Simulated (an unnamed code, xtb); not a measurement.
# Relative energy of two isomers of C6H8NP

Structure X is `CC1=NC=CP=C1C`, a singlet and structure Y is `CC1=CP=CC(C)=N1`, a singlet. Both are isolated molecules in the gas phase, relaxed with B3LYP/def2-SVP.

X (Å):

```xyz
16

C    -0.0296    0.9158    2.3169
C    -0.5543   -0.0710    1.2981
C    -0.7389   -2.3480    0.7917
C    -1.4172   -2.2096   -0.4178
C    -1.2181    0.4011    0.1404
C    -1.3997    1.8864   -0.0724
N    -0.3368   -1.3599    1.5905
P    -1.8553   -0.6685   -1.0874
H    -0.8386    1.5437    2.7265
H     0.4459    0.3660    3.1385
H     0.7092    1.6030    1.8711
H    -0.4975   -3.3594    1.1478
H    -1.6863   -3.1153   -0.9710
H    -1.9790    2.3448    0.7475
H    -1.9284    2.0981   -1.0141
H    -0.4300    2.4121   -0.1068
```

Y (Å):

```tsv
atom	x (Å)	y (Å)	z (Å)
C	-0.2632	-1.4688	2.7511
C	-0.8632	-0.8990	1.4840
C	-1.8138	-1.6468	0.7716
C	-1.8169	0.4264	-0.8634
C	-0.8662	0.9468	0.0286
C	-0.2708	2.3138	-0.2297
N	-0.4272	0.3157	1.1255
P	-2.5817	-1.1213	-0.6925
H	-1.0455	-1.6866	3.4968
H	0.2646	-2.4153	2.5476
H	0.4474	-0.7498	3.1785
H	-2.0911	-2.6304	1.1656
H	-2.0968	1.0385	-1.7275
H	0.2376	2.3462	-1.2076
H	-1.0540	3.0898	-0.2447
H	0.4545	2.5551	0.5579
```

Energies in hartree; the thermal terms are from GFN2-xTB frequencies at re-optimised GFN2-xTB minima (ideal gas, soft modes damped towards free rotors, one conformer each, 298.15 K, 1 atm) and include the zero-point energy:

```
                              X           Y
E, CCSD(T)/def2-SVP  −627.905859  −627.909246
    E, MP2/def2-SVP  −627.800045  −627.802315
  E, MP2/def2-TZVPP  −628.472710  −628.475037
  zero-point energy     0.124602     0.123957
       H(298 K) − E     0.133735     0.133574
       G(298 K) − E     0.091956     0.090662
```

Correct the CCSD(T) difference for the basis set by the MP2 change, then work out ΔE, ΔE₀, ΔH and ΔG for X → Y in kcal/mol (1 Eh = 627.51 kcal/mol) and the equilibrium ratio [Y]/[X].

1. Differences Y − X: CCSD(T) −0.003387, MP2 in the small set −0.002270, MP2 in the large set −0.002327 Eh.
2. ΔE = −0.003387 + (−0.002327 − (−0.002270)) = −0.003444 Eh = −2.16 kcal/mol.
3. ΔE₀ = ΔE + ΔZPE = −0.003444 + (−0.000645) Eh = −2.57 kcal/mol.
4. ΔH = ΔE + (−0.000161) Eh = −2.26 kcal/mol.
5. ΔG = ΔE + (−0.001294) Eh = −2.97 kcal/mol, so ΔS = (ΔH − ΔG)/T = +10.0 J/(mol K).
6. kT = 0.9442 mEh, so K = [Y]/[X] = exp(−ΔG/kT) = exp(+5.02) ≈ 150.

Structure Y is favoured at this temperature. An error of 1 kcal/mol in ΔG would change K by a factor of 5.4. Mirror images and further conformers aren't counted.

As drawn, both hold the same kinds of bond in the same numbers.

Other levels gave ΔE = −2.5 (GFN2-xTB); −3.0 (HF/STO-3G, GFN2-xTB geometries); −1.9 (r2SCAN-D4/def2-SVP, GFN2-xTB geometries); −2.6 (B3LYP/def2-SVP); −3.9 (HF/def2-SVP); −1.4 (MP2/def2-SVP); −2.1 (CCSD(T)/def2-SVP) kcal/mol. The correlated steps freeze 12 core orbitals. Programs: unnamed code, xtb 6.7.1.

Wall times with 16 atoms in the input: unnamed code (10 runs), 0.22 to 40 s each. They ran on 4 threads of Arm Neoverse V2. The hosts were shared, so the times are rough. The unnamed code was a development build.
